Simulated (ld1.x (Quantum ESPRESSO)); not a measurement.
**Building the RRKJ potential for U (Z = 92) (BP86, scalar-relativistic).**

| Property | Result |
| --- | --- |
| Element | uranium (U) |
| Generator | ld1.x (Quantum ESPRESSO) 7.5 |
| Type | norm-conserving RRKJ (Kleinman–Bylander form) |
| Functional | BP86 |
| Relativity | scalar-relativistic |
| Frozen core | [Xe] 4f14 5d10 6s2 |
| Valence charge | 12 |
| Reference configuration | 5f3 6p6 6d1 7s2 7p0 |
| Partial waves | 7s (bound): rc 3.45 bohr; 6d (bound): rc 3.10 bohr; 5f (bound): rc 1.25 bohr; 6p (bound): rc 3.00 bohr |
| Local potential | the p channel |
| Core correction | a·sin(br)/r model core inside 0.60 bohr |
| rho0 | 0.01 |

Question: Is a potential produced?

Answer: No. ld1.x (Quantum ESPRESSO) 7.5 stopped with "compute_chi: n is too large": the Bessel-function wave could not be built (negative determinant in compute_phi), and the routine for χ then failed on it.

Timing: the run behind this lasted 0.19 s of wall time on one thread (processor not recorded).
